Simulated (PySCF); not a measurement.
**Computed structure and properties of At(CH3)2H3**

System: At(CH3)2H3 (singlet); start: displaced along the imaginary mode (C2v). Method: PySCF 2.14.0, RKS TPSS, At def2-SVP with ECP60, C def2-SVP, H def2-SVP; non-relativistic Hamiltonian with scalar-relativistic core potentials where named; density fitting; no spin-orbit coupling.

Input of the relaxation:

```python
mol = gto.M(atom='''
At     0.00238    -0.00417    -0.00000
C     -0.01301     0.02275     2.54800
H     -1.06036     0.01693     2.89078
H      0.51256    -0.89624     2.85789
H      0.52310     0.92251     2.89078
C     -0.01301     0.02275    -2.54800
H     -1.06036     0.01693    -2.89078
H      0.52310     0.92251    -2.89078
H      0.51256    -0.89624    -2.85789
H      2.03278     0.23585    -0.00000
H     -0.93594     1.63655     0.00000
H     -1.23407    -1.63245     0.00000''',
    basis={'At': 'def2-SVP', 'C': 'def2-SVP', 'H': 'def2-SVP'},
    ecp={'At': 'def2-SVP'},
    charge=0, spin=0)
mf = dft.RKS(mol, xc='TPSS')
mf.grids.atom_grid = (50, 194)
mf = mf.density_fit()  # fitting sets: At def2-universal-JKFIT, C def2-universal-JKFIT, H def2-universal-JKFIT
mf.conv_tol = 1e-08; mf.max_cycle = 55
mf.kernel(dm0)  # dm0: converged density of the start geometry
# quasi-Newton relaxation in Cartesian coordinates to a largest gradient under 0.00045 Eh/bohr, steps kept in the point group
```

Run from Python with OMP_NUM_THREADS=2; the lines above give its settings. Where DIIS fails, smearing, a level shift and second-order steps follow.
It took 51 s on 2 threads of Intel(R) Xeon(R) 6975P-C (Granite Rapids), with other jobs on the host, from the converged density of the start.

Course of the relaxation:

```
step  energy above end (eV)  largest force component within the symmetry (eV/Å)
   0                 1.0446                                               0.398
   1                 0.9862                                               0.337
   2                 0.8700                                               0.545
   3                 0.6551                                               0.653
   4                 0.4199                                               0.705
   5                 0.2011                                               0.796
   6                 0.0913                                               0.539
   7                 0.0059                                               0.305
   8                 0.0013                                               0.062
   9                 0.0001                                               0.019
  10                 0.0000                                               0.009
  11                 0.0000                                               0.003
```

Relaxed geometry (C2v):

```xyz
12

At    0.2059   -0.3600    0.0000
C     0.0282   -0.0493    2.4345
H    -1.0454   -0.0107    2.6793
H     0.5190   -0.9075    2.9241
H     0.5394    0.8956    2.6793
C     0.0282   -0.0493   -2.4345
H    -1.0454   -0.0107   -2.6793
H     0.5394    0.8956   -2.6793
H     0.5190   -0.9075   -2.9241
H     1.7791    0.8184    0.0000
H    -0.6700    1.1715    0.0000
H    -1.6076   -1.1184    0.0000
```

```tsv
contact	Å
At1–C2 (CH3)	2.461
At1–C6 (CH3)	2.461
At1–H10 (H)	1.966
At1–H11 (H)	1.764
At1–H12 (H)	1.966
```

On the finer grid (75, 302):

```yaml
HOMO: -4.74 eV
LUMO: -2.52 eV
Dipole_about_the_centre_of_mass: 0.69 D
Set_of_Mulliken_populations_of_At1_outside_the_core_potential: s 3.95, p 9.93, d 10.41
D3_BJ_dispersion_energy_not_in_the_energies: -0.295 eV
```

| atom | Mulliken (e) | Löwdin (e) | spin (e) |
| --- | --- | --- | --- |
| At1 | 0.71 | 0.98 | 0.00 |
| C2 | -0.36 | -0.29 | 0.00 |
| H3 | 0.06 | 0.02 | 0.00 |
| H4 | 0.05 | 0.01 | 0.00 |
| H5 | 0.06 | 0.02 | 0.00 |
| C6 | -0.36 | -0.29 | 0.00 |
| H7 | 0.06 | 0.02 | 0.00 |
| H8 | 0.06 | 0.02 | 0.00 |
| H9 | 0.05 | 0.01 | 0.00 |
| H10 | -0.21 | -0.24 | 0.00 |
| H11 | 0.07 | -0.02 | 0.00 |
| H12 | -0.21 | -0.24 | 0.00 |

No frequency check is given for this geometry.

Taking off one CH3 (charge -1, singlet; the rest: singlet) in vacuum, both parts rigid, costs 9.12 eV; the small basis without counterpoise inflates it. Most of it is the attraction of opposite charges; other ways to part are cheaper, and one spin state was tried for the rest.

Rigid scan of CH3 along the line from its metal:

(distance to C2 (Å), energy (eV)): (2.16, 0.430), (2.26, 0.166), (2.36, 0.036), (2.46, 0.000), (2.56, 0.028), (2.66, 0.101), (2.86, 0.323), (3.16, 0.729), (3.56, 1.242), (4.06, 1.737)

Taking off one H (charge -1, singlet; the rest: singlet) in vacuum, both parts rigid, costs 8.95 eV; the small basis without counterpoise inflates it. Most of it is the attraction of opposite charges; other ways to part are cheaper, and one spin state was tried for the rest.

Rigid scan of H along the line from its metal:

distance to H10 (Å), energy (eV) and a bar:
```
     1.67      0.494 #######
     1.77      0.191 ###
     1.87      0.042 #
     1.97      0.000 
     2.07      0.032 
     2.17      0.115 ##
     2.37      0.372 #####
     2.67      0.847 ############
     3.07      1.461 #####################
     3.57      2.064 ##############################
```

One start shape was tried, so this needn't be the lowest isomer.
